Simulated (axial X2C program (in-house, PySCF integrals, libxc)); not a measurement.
## RgO: from the spin-free to the two-component result

Computed with an in-house relativistic program for diatomic molecules. Spin-free means the one-electron spin-free X2C Hamiltonian; two-component (2c) means X2C with spin–orbit coupling and atomic mean-field two-electron Coulomb and Gaunt terms, so the difference of the two also holds small scalar two-electron terms. Basis: Rg dyall-cv3z [14s16p12d8f4g], O dyall-av3z [7s6p3d2f] (cores contracted in-house); Gaussian nuclei, density fitting, unrestricted open shells. Masses: Rg 282 u (mass number), O 15.995 u.

Spin-free state: M_S = 1/2, Λ = 1 (beyond evenly filled blocks: π+α, π+β, π-α); fragments Rg + O.

| level | Re (Å) | ωe (cm⁻¹) | De (eV) | μ (D) |
| --- | --- | --- | --- | --- |
| PBE0 | 1.810 | 847.1 | 2.463 | -2.33 |

Dipoles are positive if O is the positive end.

Problem. Within this multiplet, which Ω should lie lowest by the rule for regular and inverted multiplets?

Solution. The open π shell holds three electrons, one hole, so the multiplet is inverted: Ω = Λ + 1/2 = 3/2. The PBE0 2c search agrees.

Two-component determinant lowest at the distance of the search:

Ω = 3/2 (⟨Sz⟩ = 0.64, ⟨Lz⟩ = 0.86 at PBE0); fragments Rg + O.

| level | Re (Å) | ωe (cm⁻¹) | De (eV) | μ (D) |
| --- | --- | --- | --- | --- |
| PBE0 | 1.777 | 898.1 | 2.904 | -1.87 |

Problem. From the two tables, how do the constants change at the PBE0 level (2c against spin-free)?

Solution. At the PBE0 level Re drops by 0.033 Å and ωe increases by 51.0 cm⁻¹; De is not compared, since the atomic limits differ or miss part of their spin–orbit lowering.

The state is a single determinant with fixed occupations, the lowest that a limited PBE0 search found. De is counted from the lowest determinant-based energies of the atoms at the same level, without counterpoise correction. Density functionals use the spin component along the axis (collinear). In 2c an atomic determinant is not the ground J level, so De misses part of the atomic spin–orbit lowering. This holds for PBE0. Without a current term, density functionals place determinants with orbital angular momentum somewhat too high. With several unpaired electrons one determinant need not be a pure state.

Timing: of two timed runs behind this (inputs of 2 atoms), the shorter took 16 s of wall time and the longer 26 s, on one thread of Intel Xeon at 2.3 GHz. The hosts were shared with other jobs.
